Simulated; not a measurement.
Species: 3-methylpyridine, C$_{6}$H$_{7}$N, charge 0, multiplicity 1. SMILES: Cc1cccnc1
Geometry: optimised at B3LYP-D3(BJ)/def2-TZVP.

Wanted: atomisation energy, in kcal/mol. Set-up: dispersion terms only where a functional's name holds one; UHF or UKS for open shells; non-relativistic; atomisation electronic, to ground-state atoms; spin-orbit terms left out. First-principles rows: single points at B3LYP-D3(BJ) geometries. The Hartree-Fock reference of Cc1cccnc1 is unstable towards a lower, spin-broken solution.

| species | coefficient | E at HF/STO-3G, Eh | E at PBE0/def2-TZVPD, Eh |
|---|---|---|---|
| Cc1cccnc1 | -1 | -282.22194 | -287.35930 |
| C atom | +6 | -37.19839 | -37.80543 |
| H atom | +7 | -0.46658 | -0.50104 |
| N atom | +1 | -53.71901 | -54.54388 |

 1 Eh = 627.5095 kcal/mol.

### Question
Work the quantity out at each level.

### Answer

- HF/STO-3G: the sum of coefficient times E is 2.04653 Eh, or 1284.22 kcal/mol. Result: 1284.2 kcal/mol.
- PBE0/def2-TZVPD: the sum of coefficient times E is 2.47556 Eh, or 1553.44 kcal/mol. Result: 1553.4 kcal/mol.
